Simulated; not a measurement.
Z-matrix (Å, degrees):
```
Si
H 1 1.4767
H 1 1.4828 2 110.77
H 1 1.4828 2 110.78 3 120.75
Si 1 2.3545 2 109.91 3 -119.59
O 5 1.5255 1 123.68 2 -0.56
H 5 1.4925 6 121.93 1 -180.00
```
Charge +1, spin multiplicity 2.

The numbers are results of frozen-core CCSD(T)/cc-pVTZ // B3LYP-D3(BJ)/def2-TZVP, not measurements. The geometry is that of the parent before the electron was removed.

```json
{
 "HF energy": "-654.78885 Ha",
 "MP2 correlation energy": "-0.40138 Ha"
}
```

Question: Estimate the CCSD correlation energy, the (T) correction, the total energy and the T1 diagnostic.

Answer: 
- CCSD correlation energy: -0.45666 Ha
- (T) correction: -0.01713 Ha
- CCSD(T) total energy: -655.26264 Ha
- T1 diagnostic: 0.046
